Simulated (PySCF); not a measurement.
Isomers of C6H7F2N, mass 131.055 u with the commonest isotopes. The calculation used PBE0/pcSseg-1 in PySCF (dipole) on a GFN2-xTB geometry, gas phase. One conformer each, none proved a minimum here; rigid rotors.

Question: Order these by out-of-plane moment Σ m c² = (Ia + Ib − Ic)/2, largest first.
A. `[N:1]#[C:2][C@@H:3]1[CH2:4][C@@H:5]([F:6])[CH2:7][C@H:8]1[F:9]` with C2–C3–C4–C5 -160°, C3–C4–C5–F6 -83°, C4–C5–C7–C8 -20°, C5–C7–C8–F9 -123°
B. `[CH3:1]/[C:2]([CH2:3][C:4]#[N:5])=[C:6](\[F:7])[CH2:8][F:9]` with C1–C2–C3–C4 108°, C2–C6–C8–F9 -55°
C. `[CH3:1][c:2]1[cH:3][c:4]([CH2:5][F:6])[nH:7][c:8]1[F:9]` with C3–C4–C5–F6 -118°
D. `[N:1]#[C:2][C@@H:3]1[CH2:4][CH2:5][C@@:6]1([F:7])[CH2:8][F:9]` with C5–C6–C8–F9 52°, C2–C3–C4–C5 -107°, C3–C4–C5–C6 -9°, C4–C5–C6–F7 127°, C2–C3–C6–C5 107°

Answer: D (75.81 u·Å²), B (64.83 u·Å²), A (40.06 u·Å²), C (15.34 u·Å²).

Question: Order these by rotational constant C, smallest first.
A. `[CH3:1]/[C:2]([CH2:3][C:4]#[N:5])=[C:6](\[F:7])[CH2:8][F:9]` with C1–C2–C3–C4 108°, C2–C6–C8–F9 -55°
B. `[CH3:1][c:2]1[cH:3][c:4]([CH2:5][F:6])[nH:7][c:8]1[F:9]` with C3–C4–C5–F6 -118°
C. `[N:1]#[C:2][C@@H:3]1[CH2:4][CH2:5][C@@:6]1([F:7])[CH2:8][F:9]` with C5–C6–C8–F9 52°, C2–C3–C4–C5 -107°, C3–C4–C5–C6 -9°, C4–C5–C6–F7 127°, C2–C3–C6–C5 107°

Answer: B (809.4 MHz), A (981.2 MHz), C (1126 MHz).

Question: Order these by dipole moment, largest first.
A. `[N:1]#[C:2][C@@H:3]1[CH2:4][C@@H:5]([F:6])[CH2:7][C@H:8]1[F:9]` with C2–C3–C4–C5 -160°, C3–C4–C5–F6 -83°, C4–C5–C7–C8 -20°, C5–C7–C8–F9 -123°
B. `[CH3:1]/[C:2]([CH2:3][C:4]#[N:5])=[C:6](\[F:7])[CH2:8][F:9]` with C1–C2–C3–C4 108°, C2–C6–C8–F9 -55°
C. `[CH3:1][c:2]1[cH:3][c:4]([CH2:5][F:6])[nH:7][c:8]1[F:9]` with C3–C4–C5–F6 -118°

Answer: A (4.00 D), B (2.80 D), C (1.46 D).

| SMILES | point group | Ia (u·Å²) | Ib (u·Å²) | Ic (u·Å²) | κ | μa (D) | μb (D) | μc (D) |
| --- | --- | --- | --- | --- | --- | --- | --- | --- |
| C/C(CC#N)=C(\F)CF | C1 | 283.72 | 361.02 | 515.08 | 0.05 | 1.47 | 1.50 | 1.86 |
| N#C[C@@H]1C[C@@H](F)C[C@H]1F | C1 | 206.01 | 397.25 | 523.15 | -0.59 | 3.33 | 0.59 | 2.14 |
| Cc1cc(CF)[nH]c1F | C1 | 157.55 | 497.52 | 624.38 | -0.83 | 0.15 | 0.36 | 1.40 |
| N#C[C@@H]1CC[C@@]1(F)CF | C1 | 193.48 | 406.93 | 448.79 | -0.84 | 3.79 | 1.24 | 0.63 |

Timing: 4 timed runs behind this (PBE0/pcSseg-1 NMR shielding; inputs of 16 atoms) took 23 to 63 s of wall time each, on one thread (processor not recorded).
